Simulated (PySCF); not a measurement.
Species: C2H8N2O2Si.
Atom-mapped SMILES: `[CH3:1][C:2](=[O:3])[O:4][SiH:5]([NH2:6])[NH2:7]` (hydrogens: H8, H9, H10 on C1; H11 on Si5; H12, H13 on N6; H14, H15 on N7)

All values: PBE0/def2-SVPD (PySCF, non-relativistic), on one gas-phase PBE0-D3(BJ)/def2-SVP geometry that isn't relaxed in the solvent. The solvent is an IEF-PCM continuum (cavity from Bondi-type radii × 1.2), and excitations are vertical TDDFT with non-equilibrium linear response and a frozen core. Only the electrostatic response of the medium enters.

Gas-phase singlets (H = HOMO, L = LUMO):

| state | E (eV) | λ (nm) | f | leading configurations |
| --- | --- | --- | --- | --- |
| S1 | 5.765 | 215 | 0.001 | H→L 49%, H-2→L 37% |
| S2 | 6.757 | 183 | 0.024 | H-1→L 44%, H-1→L+1 27%, H→L+1 13% |
| S3 | 6.817 | 182 | 0.038 | H-2→L 43%, H→L 29%, H-1→L 14% |
| S4 | 6.968 | 178 | 0.015 | H-1→L 32%, H→L+1 24%, H-1→L+1 22% |
| S5 | 7.100 | 175 | 0.024 | H→L+1 42%, H-1→L+1 39% |

How does the list change in chloroform (ε = 4.711)?

```tsv
state	E (eV)	λ (nm)	f	leading configurations	change by rank (eV)
S1	5.851	212	0.002	H-2→L 48%, H-1→L 32%, H→L 15%	+0.086
S2	6.707	185	0.011	H→L 62%, H-1→L 28%	-0.050
S3	6.777	183	0.033	H-2→L 44%, H-1→L 35%, H→L 14%	-0.040
S4	6.950	178	0.044	H→L+1 72%, H→L+2 10%	-0.018
S5	7.191	172	0.056	H-1→L+1 80%	+0.091
```

How do the frontier levels move from gas to chloroform?

```
orbital  gas (eV)  solvent (eV)  change (eV)                    Löwdin shares, gas               Löwdin shares, solvent
 LUMO+2      1.01          1.11        +0.10      C1 22 %, C2 11 %, H9 9 %, H8 8 %   C1 16 %, C2 11 %, Si5 11 %, O3 8 %
 LUMO+1      0.48          0.59        +0.11  Si5 28 %, H13 10 %, H12 10 %, O4 9 %    Si5 31 %, C2 9 %, O4 8 %, H13 7 %
   LUMO      0.15          0.06        -0.09     C2 34 %, O3 26 %, O4 11 %, C1 8 %    C2 37 %, O3 27 %, O4 12 %, C1 8 %
   HOMO     -7.62         -7.62         0.00    O3 24 %, N7 24 %, N6 21 %, Si5 8 %  N6 60 %, Si5 12 %, H11 6 %, H12 6 %
 HOMO-1     -7.72         -7.72         0.00   N6 42 %, N7 27 %, Si5 10 %, H13 4 %   N7 56 %, O3 12 %, Si5 7 %, H14 5 %
 HOMO-2     -8.17         -8.32        -0.15     O3 42 %, N7 19 %, O4 15 %, C2 4 %    O3 51 %, O4 15 %, N7 12 %, C1 6 %
 HOMO-3     -9.07         -9.22        -0.15     O4 40 %, O3 33 %, C2 9 %, Si5 7 %    O4 41 %, O3 30 %, Si5 8 %, C2 8 %
```

The HOMO–LUMO gap goes from 7.76 to 7.68 eV. Rows go by rank; for HOMO-1, HOMO and LUMO+2 the atom shares or the degeneracy differ between the runs, so the row needn't follow one orbital.

Shape of the structure used: `[CH3:1][C:2](=[O:3])[O:4][SiH:5]([NH2:6])[NH2:7]`: C1–C2–O4–Si5 -177°, C2–O4–Si5–N6 -176°, H–N6–Si5–O4 -31°, H–N6–Si5–O4 -177°, H–N7–Si5–O4 -68°, H–N7–Si5–O4 74°.

Of two timed runs behind this (TDDFT PBE0/def2-SVPD; inputs of 15 atoms), the shorter took 62 s of wall time and the longer 6.2 min, on one thread of Arm Neoverse N1. The hosts were shared, so the times are rough.
